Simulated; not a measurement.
`[SiH3][N]([SiH3])[Cu]` and `[CH3][Zn][N]([SiH3])[SiH3]` differ in one atom or group.

PBE0-D4/def2-TZVP geometries, multiplicity 1. Each molecule was computed in one conformer, which needn't be the lowest.

Scalar relativity is left out up to krypton.

```json
{"property": "HOMO–LUMO gap (ωB97M-V/def2-TZVPP) / eV", "`[SiH3][N]([SiH3])[Cu]`": "7.55"}
{"property": "LUMO energy (PBE/def2-TZVPP) / eV", "`[SiH3][N]([SiH3])[Cu]`": "-3.83"}
{"property": "size of the dipole moment (PBE/def2-TZVPP) / D", "`[SiH3][N]([SiH3])[Cu]`": "3.93"}
{"property": "HOMO energy (PBE0/def2-TZVPP) / eV", "`[SiH3][N]([SiH3])[Cu]`": "-6.58"}
{"property": "HOMO–LUMO gap (PBE0/def2-TZVPP) / eV", "`[SiH3][N]([SiH3])[Cu]`": "3.74"}
{"property": "HOMO–LUMO gap (PBE/def2-TZVPP) / eV", "`[SiH3][N]([SiH3])[Cu]`": "1.55"}
```

Q: What does the change do to each property? (Best estimate.)

A: the program gave:
```
                                      property  `[CH3][Zn][N]([SiH3])[SiH3]`  shift
       HOMO–LUMO gap (ωB97M-V/def2-TZVPP) / eV                         10.45   2.90
             LUMO energy (PBE/def2-TZVPP) / eV                         -1.43   2.40
size of the dipole moment (PBE/def2-TZVPP) / D                          1.83  -2.10
            HOMO energy (PBE0/def2-TZVPP) / eV                         -7.29  -0.71
          HOMO–LUMO gap (PBE0/def2-TZVPP) / eV                          6.68   2.94
           HOMO–LUMO gap (PBE/def2-TZVPP) / eV                          4.61   3.06
```

With PBE0 the HOMO falls by 0.71 eV and the LUMO rises by 2.23 eV, so the gap widens by about 2.94 eV. PBE moves the HOMO by -0.67 eV and ωB97M-V by -0.74 eV. Dipoles are sizes alone; their direction can turn.

Positive LUMOs are unbound, so they and the gaps depend on the basis.

Wall times of runs on species here (10 to 14 atoms): PBE0-D4/def2-TZVPP single point (2 runs), 3.7 to 5.5 s each on 2 to 4 threads, plus one NVIDIA H100 GPU for one of the runs; PBE0-D4/def2-TZVP vibrational analysis (2 runs), 2.1 to 2.2 min each on 2 to 4 threads, plus one NVIDIA H100 GPU for one of the runs. They ran on AMD EPYC 7R13 or Arm Neoverse V2. The hosts and some GPUs were shared with other jobs. The program was a development build.
